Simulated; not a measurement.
The numbers below are computed, except where a source is named.
Initial-state core-level shifts of the fermium ion Fm+ when its valence configuration changes from [Rn] 5f12 7s1. Code: a radial shooting solver on a logarithmic mesh with Libxc functionals. Model: scalar-relativistic Kohn-Sham, PBEsol, spin-polarised, spherical densities, finite nucleus; open shells are filled with parallel spins first (spin-orbit coupling, left out, can overturn this in heavy ions); Fermi nuclear charge, rms radius 5.89 fm (estimated from 0.836 A^(1/3) + 0.57 fm). Shifts are changes of the shell-averaged eigenvalues in eV (positive: less bound); the change of the density at the nucleus, which sets a Mossbauer isomer shift, is in e/bohr^3, on a base of 1.366e+07.

| valence | 1s | 4s | 4p | 4f | density at nucleus |
|---|---|---|---|---|---|
| 5f11 7s2 | -6.740 | -7.270 | -7.261 | -7.292 | +593 |
| 5f12 7p1 | -1.792 | -1.764 | -1.765 | -1.763 | -336 |
| 5f11 7s1 7p1 | -8.351 | -8.869 | -8.860 | -8.890 | +226 |
| 5f12 6d1 | +0.850 | +0.879 | +0.881 | +0.880 | -329 |
| 5f11 6d1 7s1 | -5.345 | -5.852 | -5.841 | -5.874 | +200 |
| 5f11.5 7s1.5 | -3.281 | -3.535 | -3.531 | -3.546 | +277 |
| 5f13 | +5.690 | +6.126 | +6.122 | +6.146 | -449 |
| 5f11.5 6d0.5 7s1 | -2.656 | -2.899 | -2.894 | -2.909 | +97 |
| 5f11 7s1.5 7p0.5 | -7.589 | -8.112 | -8.103 | -8.133 | +415 |

Time and hardware: 10 timed runs behind this took 0.35 to 0.38 s of wall time each (median 0.36 s), on one thread (processor not recorded).
